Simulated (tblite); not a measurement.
Compound: C₅H₅Br₂ (doublet state).
SMILES with atom numbers: `[Br:1][C:2]1=[C:3]([Br:4])[CH2:5][CH2:6][CH:7]1` (hydrogens: H8, H9 on C5; H10, H11 on C6; H12 on C7)
Bond orders are those of one Lewis drawing.

Computed with GFN2-xTB (tblite), gas phase: L-BFGS steps from a force-field or distance-geometry start until the largest atomic force falls under 0.01 eV/Å.

The end geometry, which sets the zero of energy:
```
atom  x, y, z in Å
Br1     0.3492    3.1256    0.5387
C2      0.0894    1.2831    0.2169
C3      1.1281    0.3654    0.1341
Br4     2.9413    0.7414    0.3210
C5      0.5883   -1.0039   -0.1281
C6     -0.9368   -0.7868   -0.1969
C7     -1.1249    0.6772    0.0343
H8      0.9887   -1.4126   -1.0602
H9      0.8697   -1.6968    0.6699
H10    -1.4648   -1.3711    0.5616
H11    -1.3458   -1.0836   -1.1666
H12    -2.0813    1.1615    0.0492
```

**Question.** These geometries come from the run, each turned onto the end geometry. Order them by energy, lowest first.
A.
```
atom  x, y, z in Å
Br1     0.3420    3.1228    0.5679
C2      0.0910    1.2857    0.2084
C3      1.1300    0.3720    0.0963
Br4     2.9430    0.7358    0.3104
C5      0.5866   -1.0025   -0.1311
C6     -0.9373   -0.7876   -0.2056
C7     -1.1230    0.6763    0.0319
H8      0.9869   -1.4507   -1.0446
H9      0.8622   -1.6561    0.7008
H10    -1.4695   -1.3773    0.5457
H11    -1.3323   -1.0812   -1.1809
H12    -2.0786    1.1622    0.0748
```
B.
```
atom  x, y, z in Å
Br1     0.3529    3.1276    0.5425
C2      0.0731    1.2614    0.2733
C3      1.1083    0.3616    0.0298
Br4     2.9060    0.7954   -0.1699
C5      0.5725   -1.0409    0.0034
C6     -0.9112   -0.7670   -0.2749
C7     -1.1395    0.6130    0.2658
H8      1.0327   -1.7204   -0.7210
H9      0.7040   -1.4803    1.0043
H10    -1.5712   -1.5553    0.0716
H11    -1.0341   -0.6790   -1.3597
H12    -2.0924    1.0833    0.3084
```
C.
```
atom  x, y, z in Å
Br1     0.2152    3.2149    0.0530
C2      0.0689    1.3078    0.0988
C3      1.0584    0.3984    0.0451
Br4     2.9324    0.6744   -0.1393
C5      0.4353   -0.9627    0.1340
C6     -0.9174   -0.6770   -0.4949
C7     -1.2492    0.6094    0.2376
H8      0.9932   -1.6680   -0.5149
H9      0.2869   -1.3163    1.1607
H10    -1.6577   -1.4745   -0.3491
H11    -0.7718   -0.3833   -1.5692
H12    -1.3931    0.2762    1.3121
```
D.
```
atom  x, y, z in Å
Br1     0.3260    3.1159    0.5972
C2      0.0948    1.2796    0.2149
C3      1.1376    0.3721    0.0792
Br4     2.9506    0.7520    0.2420
C5      0.5899   -1.0051   -0.1194
C6     -0.9333   -0.7800   -0.2201
C7     -1.1216    0.6755    0.0487
H8      1.0081   -1.5044   -0.9984
H9      0.8381   -1.6304    0.7450
H10    -1.4830   -1.3905    0.5029
H11    -1.3287   -1.0409   -1.2075
H12    -2.0776    1.1557    0.0894
```
E.
```
atom  x, y, z in Å
Br1     0.3478    3.0900    0.6768
C2      0.0871    1.2769    0.2550
C3      1.1283    0.3664    0.1029
Br4     2.9296    0.7949   -0.1115
C5      0.5806   -1.0205   -0.0305
C6     -0.9230   -0.7754   -0.2681
C7     -1.1256    0.6630    0.0977
H8      1.0716   -1.5857   -0.8260
H9      0.7270   -1.5670    0.9108
H10    -1.5642   -1.4365    0.3162
H11    -1.1703   -0.9405   -1.3236
H12    -2.0878    1.1338    0.1742
```

**Answer.** A (0.003 eV), D (0.009 eV), E (0.055 eV), B (0.173 eV), C (1.734 eV).

In the order of the answer:

```tsv
step	E above end (eV)	largest force (eV/Å)	rms force component (eV/Å)	rms distance from end (Å)	rms bond change (Å)	bond most changed (Å)
46	0.003	0.07	0.027	0.027	0.001	C5–C6 -0.001
42	0.009	0.11	0.042	0.063	0.001	C6–C7 -0.002
30	0.055	0.17	0.061	0.221	0.004	Br1–C2 -0.009
19	0.173	0.49	0.151	0.341	0.008	Br1–C2 +0.018
0	1.734	2.47	0.712	0.740	0.047	C2–C7 +0.129
```

The cost below is that of the whole relaxation. Hardware: one thread of an Arm Neoverse V2, shared host with 64 logical CPUs at a one-minute load of 28. Cost: 0.33 s.
